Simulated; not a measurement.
Zr16+, configuration [Ar] 3d6. Calculated with a radial shooting solver on a logarithmic mesh with Libxc functionals: Dirac Kohn-Sham, PBE, spin-unpolarised, spherical densities, finite nucleus; open shells are shared between the two j in proportion to 2j + 1; Fermi nuclear charge, rms radius 4.2694 fm.

Spin-orbit splittings of the eigenvalues, e(l+1/2) - e(l-1/2), with zeta = 2 splitting/(2l+1) and mean radii in bohr:

shell  occ.  splitting (eV)  zeta (eV)  <r> j=l-1/2  <r> j=l+1/2
2p        6           86.21      57.47       0.1383       0.1426
3p        6           15.69      10.46       0.4279       0.4364
3d        6           3.115      1.246       0.4031       0.4057

Time and hardware: the run behind this took 0.1 s (wall time) on one thread (processor not recorded).
